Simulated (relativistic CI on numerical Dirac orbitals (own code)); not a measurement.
**Cf3+ (5f9) in a crystal field**

Calculated by Dirac-Coulomb-Breit CI, separate exchange-only KLI orbitals for each configuration, QED by a radiative potential, valence Slater integrals scaled by 0.75, one configuration in a parametric crystal field (own radial code).

Field parameters in Wybourne normalisation. The field is a parameter set, without covalency.

S is read from ⟨S²⟩ = S(S + 1).

Powder χT (cm³ K mol⁻¹) by Van Vleck's formula, with temperature-independent terms:

| Field | 2 K | 5 K | 10 K | 20 K | 50 K | 100 K | 200 K | 300 K |
| --- | --- | --- | --- | --- | --- | --- | --- | --- |
| C2v, B20 = -1670, B22 = 300, B40 = 280, B42 = 410, B44 = 1890, B60 = 1110, B62 = -650, B64 = 1470, B66 = 540 cm⁻¹ | 11.5 | 11.5 | 11.5 | 11.5 | 11.7 | 11.9 | 12.3 | 12.5 |
| D3d, B20 = -1080, B40 = -60, B43 = 2190, B60 = 670, B63 = -550, B66 = 100 cm⁻¹ | 6.12 | 6.78 | 7.86 | 9.48 | 11.3 | 12 | 12.5 | 12.7 |

(1) For C2v, B20 = -1670, B22 = 300, B40 = 280, B42 = 410, B44 = 1890, B60 = 1110, B62 = -650, B64 = 1470, B66 = 540 cm⁻¹: what effective moment follows at 300 K?

Results:

(1) μ_eff = √(8χT) = 10.01 μB. The LS value g√(J(J + 1)) of the free ion's ⁶H°15/2 level is 10.65 μB. The level holds only 66 % of that term, so intermediate coupling accounts for much of any difference.
